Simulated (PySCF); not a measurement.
## C–H bond dissociation enthalpy (kJ/mol), weakest such bond computed

Level of theory: M06-2X/def2-TZVP single points in PySCF, grid level 3; every species was optimised with PBE0-D3(BJ)/def2-SVP. Enthalpies at 298.15 K use unscaled PBE0-D3(BJ)/def2-SVP harmonic frequencies.

```csv
molecule,value,site or products
C#CCF (C3H3F),369,C#C[CH]F + H•
C=N[SiH2]Cl (CH4ClNSi),381,[CH]=N[SiH2]Cl + H•
CN1CC1 (C3H7N),397,[CH2]N1CC1 + H•
CB(C)F (C2H6BF),400,[CH2]B(C)F + H•
"chlorofluoromethane, FCCl (CH2ClF)",409,F[CH]Cl + H•
"1,1,2-trifluoroethane, FCC(F)F (C2H3F3)",418,F[CH]C(F)F + H•
"cyclopropanol, OC1CC1 (C3H6O)",424,O[C]1CC1 + H•
"vinylidene fluoride, C=C(F)F (C2H2F2)",487,[CH]=C(F)F + H•
```

Gas phase, one low conformer a species, no spin-orbit coupling; the best conformer of a species may have been missed, which can turn small differences round.

Time and hardware: 8 timed runs behind this (inputs of 5 to 11 atoms) took 78 s to 13 min of wall time each (median 8.2 min), on one thread of various Arm Neoverse and Intel Xeon processors. The hosts were shared with other jobs.
